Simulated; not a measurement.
Reactions of CH6GeTe, SMILES `C[Te][GeH3]`.

Program: an electronic-structure code. Geometries: PBE0-D4/def2-TZVP. ΔE: electronic, gas phase. CBS: MP2 limit from def2 TZ/QZ plus the TZ coupled-cluster correction, frozen cores. This one scheme is used for every species. Functionals use def2-TZVPP. Elements past krypton have def2 core potentials. For Br, Ge, Te outer-core shells are correlated without core-valence functions, which leaves a few kJ/mol of doubt a bond. Scalar relativity is left out up to krypton. Each species was taken in one conformer, which may not be the lowest.

| reaction | CCSD(T)/CBS(def2) (kJ/mol) |
| --- | --- |
| `C[Te][GeH3]` + `[NH2][AlH][Br]` → `[GeH3][TeH]` + `[CH3][Al]([NH2])[Br]` | -40 |
| `C[Te][GeH3]` + `BC(C)F` → `B[CH](F)[GeH3]` + `C[Te]C` | 69 |
| `C[Te][GeH3]` + `CBN(C)C` → `CB[Te]C` + `C[N](C)[GeH3]` | 134 |
| `C[Te][GeH3]` + `B[SiH](O)[SiH3]` → `O[SiH]([SiH3])[GeH3]` + `B[Te]C` | ? |
| `C[Te][GeH3]` + `C=C(F)Br` → `C=C(F)[Te]C` + `[GeH3][Br]` | -45 |
| `C[Te][GeH3]` + `[CH3][Zn][SiH2]Cl` → `[CH3][Zn][Te]C` + `Cl[SiH2][GeH3]` | -50 |
| `C[Te][GeH3]` + `C1CO1` → `CC1CO1` + `[GeH3][TeH]` | ? |
| `C[Te][GeH3]` + `CS[SiH2]O` → `CO[SiH2]SC` + `[GeH3][TeH]` | ? |
| `C[Te][GeH3]` + `CC` → `CC[Te]C` + GeH₄ | 94 |

Problem. Fill in the missing values. (Estimate.)

Solution. Computed: `C[Te][GeH3]` + `B[SiH](O)[SiH3]` → `O[SiH]([SiH3])[GeH3]` + `B[Te]C`: -58.2 kJ/mol; `C[Te][GeH3]` + `C1CO1` → `CC1CO1` + `[GeH3][TeH]`: -11.2 kJ/mol; `C[Te][GeH3]` + `CS[SiH2]O` → `CO[SiH2]SC` + `[GeH3][TeH]`: +62.6 kJ/mol.

Largest T1 diagnostic: 0.015, for `B[Te]C`.

Wall times of runs on species here (5 to 15 atoms): PBE0-D4/def2-TZVPP single point (26 runs), 0.65 to 12 s each on 2 to 4 threads, plus one NVIDIA H100 GPU for one of the runs; PBE0-D4/def2-TZVP vibrational analysis (21 runs), 15 s to 3.5 min each on 2 to 4 threads, plus one NVIDIA H100 GPU for 2 of the runs. They ran on various AMD EPYC, Arm Neoverse and Intel Xeon processors (where recorded). Some hosts and some GPUs were shared, and the program was a development build.
